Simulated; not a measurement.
Sg II, 105 electrons, occupied as [Rn] 5f14 6d3 7s1 7p1 (not the ground configuration). Calculated with a radial shooting solver on a logarithmic mesh with Libxc functionals: Dirac Kohn-Sham, BLYP, spin-unpolarised, spherical densities, finite nucleus; open shells are shared between the two j in proportion to 2j + 1; Fermi nuclear charge, rms radius 5.97 fm (estimated from 0.836 A^(1/3) + 0.57 fm).

Unscreened Slater integrals over Kohn-Sham orbitals (eV). Large and small components are both included.

\begin{tabular}{lr}
integral & value \\ \hline
F0(7p3/2,7p3/2) & 5.9791 \\
F2(7p3/2,7p3/2) & 3.2716 \\
F0(7p3/2,7p1/2) & 6.5133 \\
G2(7p3/2,7p1/2) & 3.1758 \\
F0(7p3/2,6d5/2) & 7.1966 \\
F2(7p3/2,6d5/2) & 2.6340 \\
G1(7p3/2,6d5/2) & 1.5128 \\
G3(7p3/2,6d5/2) & 1.1475 \\
F0(7p3/2,6d3/2) & 7.2698 \\
F2(7p3/2,6d3/2) & 2.4841 \\
G1(7p3/2,6d3/2) & 1.2118 \\
G3(7p3/2,6d3/2) & 0.96390 \\
F0(7p1/2,7p1/2) & 7.3138 \\
F0(7p1/2,6d5/2) & 8.4821 \\
G3(7p1/2,6d5/2) & 2.1744 \\
F0(7p1/2,6d3/2) & 8.6080 \\
G1(7p1/2,6d3/2) & 2.7362 \\
F0(6d5/2,6d5/2) & 11.276 \\
F2(6d5/2,6d5/2) & 5.9117 \\
F4(6d5/2,6d5/2) & 3.9074 \\
F0(6d5/2,6d3/2) & 11.648 \\
F2(6d5/2,6d3/2) & 6.0944 \\
G2(6d5/2,6d3/2) & 6.0694 \\
G4(6d5/2,6d3/2) & 4.0179 \\
F0(6d3/2,6d3/2) & 12.064 \\
F2(6d3/2,6d3/2) & 6.3417 \\
\end{tabular}

The calculation behind this needed 0.24 s on one thread (processor not recorded).
